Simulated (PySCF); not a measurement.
**Sound and unsound settings**

Molecule: `CN(C)c1cnns1`, C$_{4}$H$_{7}$N$_{3}$S; geometry GFN2-xTB.

Bonds (- single, = double, # triple, : aromatic): C1-N2 1.444 Å, N2-C3 1.442 Å, N2-C4 1.354 Å, C4:C5 1.392 Å, C5:N6 1.331 Å, N6:N7 1.251 Å, N7:S8 1.681 Å, S8:C4 1.732 Å. C1 carries H9, H10, H11; C3 carries H12, H13, H14; C5 carries H15.

All runs: PySCF 2.14, non-relativistic, gas phase unless a solvent (IEF-PCM) is named; grid level 2, GIAOs and SCF threshold 1e-9 unless changed. The yardstick, PBE0/pcSseg-1, gives these isotropic shieldings σ (ppm, equivalent atoms averaged): C4 9.9, N6 -210.0, N7 -132.0, N2 188.7, S8 46.7, H15 23.96, H9/H10/H11/H12/H13/H14 28.65.

Task: What do these inputs give? (1) OLYP/6-31G; conv 1e-07; (2) HSE06/pcSseg-1; aux def2-universal-jkfit; (3) LDA/3-21G; aux def2-universal-jkfit; (4) revPBE/pcSseg-1; damp 0.2

Result: 
```tsv
run	outcome	functions	wall time	C4	N6	N7	N2	S8	H15	H9/H10/H11/H12/H13/H14
1	converged	90	17 s	39.1	-133.4	-88.5	191.5	143.6	25.58	29.69
2	converged	178	47 s	8.8	-211.6	-133.8	187.3	42.6	23.98	28.65
3	converged	90	8.9 s	57.3	-104.1	-63.7	209.0	175.3	25.29	29.03
4	converged	178	57 s	13.3	-183.2	-114.8	178.1	52.3	24.21	28.64
```

Times are on 1 thread of an Arm Neoverse V1, shared host.

Task: Comment on the technical settings.

Result: 
- Run 2: The functional differs from the yardstick's, which in itself moves the values. The other auxiliary basis adds little: it changes only the density-fitting error.
- Run 3: The functional and orbital basis differ from the yardstick's, which in itself moves the values. The other auxiliary basis adds little: it changes only the density-fitting error.
- Run 4: The functional differs from the yardstick's, which in itself moves the values. The damping changes the path of the SCF (27 cycles), not the solution, provided the same state is reached.
